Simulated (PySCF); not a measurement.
**Electron correlation in Cd²⁺ (cadmium, charge +2)**

[Kr] 4d10, closed-shell 1S. Calculation: PySCF 2.14, in aug-cc-pwCVTZ-PP with ECP28MDF; a scalar-relativistic core potential. Frozen: 4s2 4p6; 10 electrons correlated.

| level | correlation energy (mhartree) |
| --- | --- |
| CCSD | -367.00 |
| (T) | -11.63 |
| CCSD(T) | -378.63 |

Diagnostics: T1 = 0.0010, D1 = 0.0015, largest double amplitude 0.017.

Cost of the coupled-cluster step: 21 s of wall time on 2 threads of Neoverse-V1 (shared host), for 10 correlated electrons.
